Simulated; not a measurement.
Results of a calculation; reference values are marked as such.
Problem. Species: Pa I. Configuration: [Rn] 5f2 6d1 7s1 7d1 (not the ground configuration). Code: a radial shooting solver on a logarithmic mesh with Libxc functionals. Model: scalar-relativistic Kohn-Sham, B86b exchange with PBE correlation, spin-polarised, spherical densities, point nucleus; open shells are filled with parallel spins first (spin-orbit coupling, left out, can overturn this in heavy ions). Some entries of the table are withheld. Estimate them.

| orbital | occ. | eigenvalue (eV) | <r> (bohr) | <r^2> (bohr^2) |
|---|---|---|---|---|
| 1s up | 1 | -113066.4 | 0.01386 | 0.0002694 |
| 1s down | 1 | -113066.4 | 0.01386 | 0.0002694 |
| 2s up | 1 | -21054.09 | 0.05821 | 0.004033 |
| 2s down | 1 | -21054.07 | 0.05821 | 0.004033 |
| 2p up | 3 | -17544.67 | 0.05412 | 0.003591 |
| 2p down | 3 | -17544.65 | 0.05412 | 0.003591 |
| 3s up | 1 | -5297.512 | 0.1502 | 0.02583 |
| 3s down | 1 | -5297.354 | 0.1502 | 0.02583 |
| 3p up | 3 | -4321.064 | 0.1543 | 0.02762 |
| 3p down | 3 | -4320.900 | 0.1543 | 0.02762 |
| 3d up | 5 | -3462.615 | 0.1403 | 0.02299 |
| 3d down | 5 | -3462.483 | 0.1403 | 0.02299 |
| 4s up | 1 | -1342.169 | 0.3258 | 0.1197 |
| 4s down | 1 | -1342.052 | 0.3258 | 0.1197 |
| 4p up | 3 | -1023.235 | 0.3506 | 0.1395 |
| 4p down | 3 | -1023.136 | 0.3506 | 0.1395 |
| 4d up | 5 | -698.2782 | 0.3642 | 0.1526 |
| 4d down | 5 | -698.1709 | 0.3642 | 0.1526 |
| 4f up | 7 | -352.1115 | 0.3622 | 0.1539 |
| 4f down | 7 | -351.9481 | 0.3622 | 0.1538 |
| 5s up | 1 | -298.0877 | 0.6821 | 0.5199 |
| 5s down | 1 | -297.5261 | 0.6815 | 0.5189 |
| 5p up | 3 | -200.4510 | 0.7685 | 0.6625 |
| 5p down | 3 | -199.6922 | 0.7675 | 0.6608 |
| 5d up | 5 | -96.7424 | 0.9075 | 0.9353 |
| 5d down | 5 | -95.7429 | 0.9057 | 0.9317 |
| 6s up | 1 | -49.4798 | 1.510 | 2.546 |
| 6s down | 1 | -48.1120 | 1.508 | 2.540 |
| 6p up | 3 | (1) | 1.862 | (2) |
| 6p down | 3 | (3) | 1.857 | (4) |
| 7s up | 1 | -7.0406 | 3.799 | 16.17 |
| 5f up | 2 | -6.1071 | 1.583 | 3.157 |
| 6d up | 1 | -5.7430 | 3.002 | 10.46 |
| 5f down | 0 | -4.7448 | 1.567 | 3.089 |
| 6d down | 0 | -4.1872 | 2.989 | 10.38 |
| 7d up | 1 | (5) | 11.32 | 142.1 |

Solution. 
(1) 6p up eigenvalue (eV): -26.2205
(2) 6p up <r^2> (bohr^2): 3.900
(3) 6p down eigenvalue (eV): -24.8078
(4) 6p down <r^2> (bohr^2): 3.876
(5) 7d up eigenvalue (eV): -0.7974

Timing: the run behind this took 0.4 s on one thread (processor not recorded).
